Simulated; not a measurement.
All-electron atom: Pu XXXVII in [Kr] 4d10 4f12. Method: scalar-relativistic Kohn-Sham, BLYP, spin-polarised, spherical densities, finite nucleus; open shells are filled with parallel spins first (spin-orbit coupling, left out, can overturn this in heavy ions); Fermi nuclear charge, rms radius 5.8948 fm; computed with a radial shooting solver on a logarithmic mesh with Libxc functionals.

Normalised radial functions P(r) = r R(r), r in bohr:

r           4p up  4d down  4f down
0.001787   0.0308   0.0003   0.0000
0.002015   0.0372   0.0004   0.0000
0.002272   0.0449   0.0006   0.0000
0.002562   0.0542   0.0008   0.0000
0.002911   0.0661   0.0011   0.0000
0.003283   0.0796   0.0015   0.0000
0.003701   0.0956   0.0021   0.0000
0.004173   0.1146   0.0029   0.0000
0.004705   0.1371   0.0040   0.0000
0.005305   0.1636   0.0054   0.0000
0.005981   0.1947   0.0074   0.0001
0.006744   0.2308   0.0101   0.0001
0.007604   0.2724   0.0137   0.0002
0.008642   0.3232   0.0190   0.0003
0.009744   0.3771   0.0258   0.0004
0.01099    0.4369   0.0348   0.0007
0.01239    0.5020   0.0468   0.0010
0.01397    0.5712   0.0626   0.0015
0.01575    0.6426   0.0833   0.0024
0.01775    0.7131   0.1103   0.0036
0.02002    0.7785   0.1449   0.0054
0.02257    0.8334   0.1888   0.0082
0.02565    0.8726   0.2479   0.0127
0.02892    0.8825   0.3164   0.0188
0.03261    0.8572   0.3990   0.0278
0.03677    0.7878   0.4962   0.0408
0.04146    0.6667   0.6071   0.0591
0.04674    0.4889   0.7291   0.0849
0.0527     0.2550   0.8571   0.1205
0.05942   -0.0275   0.9824   0.1687
0.067     -0.3416   1.0931   0.2328
0.07614   -0.6808   1.1771   0.3225
0.08585   -0.9632   1.2042   0.4299
0.0968    -1.1664   1.1612   0.5622
0.1091    -1.2460   1.0303   0.7197
0.1231    -1.1658   0.7998   0.9001
0.1387    -0.9078   0.4686   1.0978
0.1564    -0.4808   0.0501   1.3027
0.1764     0.0743  -0.4259   1.5004
0.1989     0.6877  -0.9145   1.6735
0.226      1.3060  -1.3880   1.8096
0.2548     1.7582  -1.7292   1.8730
0.2873     2.0179  -1.9267   1.8610
0.324      2.0573  -1.9594   1.7691
0.3653     1.8936  -1.8340   1.6030
0.4118     1.5827  -1.5835   1.3781
0.4643     1.2011  -1.2589   1.1175
0.5236     0.8242  -0.9171   0.8484
0.5903     0.5077  -0.6076   0.5978
0.6709     0.2659  -0.3491   0.3746
0.7564     0.1268  -0.1842   0.2188
0.8529     0.0524  -0.0855   0.1146
0.9616     0.0185  -0.0345   0.0533
1.084      0.0055  -0.0118   0.0215

4p up: eigenvalue -2273.5 eV, 2 radial nodes at r = 0.0588, 0.174 bohr, <r> = 0.326 bohr, 90 % of the charge inside 0.468 bohr. 4d down: eigenvalue -1909.5 eV, 1 radial node at r = 0.159 bohr, <r> = 0.333 bohr, 90 % of the charge inside 0.489 bohr. 4f down: eigenvalue -1539.8 eV, 0 radial nodes, <r> = 0.318 bohr, 90 % of the charge inside 0.483 bohr.

Cost: the run behind this needed 0.23 s of wall time on one thread (processor not recorded).
